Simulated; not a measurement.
Consider the redistribution: `C[SiH2][SiH](N)Cl` + `BCOC(F)F` → `C[SiH2]OC(F)F` + `BC[SiH](N)Cl`.

Program: an electronic-structure code. Geometries: PBE0-D4/def2-TZVP. ΔE: electronic, gas phase. CCSD(T)/CBS is the MP2 limit (def2-TZVPP, def2-QZVPP) plus CCSD(T) − MP2 in def2-TZVPP, frozen cores. DFT in def2-TZVPP. One conformer a species, not always the lowest.

| species | r2SCAN-D4 energy (Eh) |
| --- | --- |
| `C[SiH2][SiH](N)Cl` | -1136.88998 |
| `BCOC(F)F` | -378.92631 |
| `C[SiH2]OC(F)F` | -644.25856 |
| `BC[SiH](N)Cl` | -871.63663 |

Problem. Work out ΔE.

Solution. ΔE = (-644.25856) + (-871.63663) − (-1136.88998) − (-378.92631) = -0.07890 Eh = -207.2 kJ/mol. CCSD(T)/CBS gives -213.7 kJ/mol.

Largest T1 diagnostic among the species: 0.012.

From PBE to PBE0 (25 % exact exchange), in def2-TZVPP and without D4, ΔE moves by −10.5 kJ/mol.

Wall-clock times of runs on species here: CCSD(T)/def2-TZVPP single point (4 runs), 2.8 to 7 min each. They ran on 4 threads of various AMD EPYC and Arm Neoverse processors. Shared hosts; development build.
